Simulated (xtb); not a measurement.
Someone meant to run xtb with GFN2-xTB with ALPB(water) on Cl3Ga, charge +1, doublet, geometry from GFN2-xTB (such geometries of metal compounds can be far from the true shape) (a state made from the parent by changing its charge; the spin is typed, not shown lowest).

Here is a job for xtb.
```
$ xtb mol.xyz --gfn 2 --chrg 1 --uhf 1 --alpb water --json

# file mol.xyz
4

Ga   -0.00000000   -0.00000000    0.00000000
Cl   -1.79119307   -1.12539474
Cl    0.10211325    1.98672361   -0.74984978
Cl    1.68907982   -0.86132888    0.96171433
```

Output, abridged:

```
########################################################################
[ERROR] Program stopped due to fatal error
-2- reading geometry input 'mol.xyz' failed
-1- Error: Could not parse coordinates from xyz file
 --> mol.xyz:4:31
  |
4 | Cl   -1.79119307   -1.12539474
  |                               ^ expected real value
  |
########################################################################
```

**Question.** Why isn't this the intended calculation, and what should change?

**Answer.** The z coordinate of atom 2 was lost. The program stops before any SCF cycle: `-1- Error: Could not parse coordinates from xyz file`. Mend: give three coordinates.
```diff
-Cl   -1.79119307   -1.12539474
+Cl    -1.79119307    -1.12539474    -0.21186456
```
The mended run converges to -14.55810 Eh.
